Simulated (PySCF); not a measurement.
Harmonic spectrum computed at PBE0 in the def2-SVPD basis family (core potentials from Rb on, PySCF, no spin–orbit coupling):

| symmetry | ω (cm⁻¹) | IR (km/mol, summed over degenerate members) |
| --- | --- | --- |
| e | 215 | 30.0 |
| a1 | 240 | 55.7 |
| e | 702 | 307 |
| a1 | 704 | 10.4 |

Which molecule gave it? In each, all ligands are bound to the one heavy central atom.
A. TcO₃⁻ (singlet)
B. AtO₃⁻ (singlet)
C. ReO₃⁻ (singlet)
D. BiO₃⁻ (singlet)

B. It has C3v symmetry with At–O 1.963 Å (×3).

Cost: 4 timed runs behind this (inputs of 4 atoms) took 13 to 67 s of wall time each, on 2 to 4 threads of Intel Xeon at 2.5 GHz (Skylake/Cascade Lake), where recorded. Some hosts were shared with other jobs.
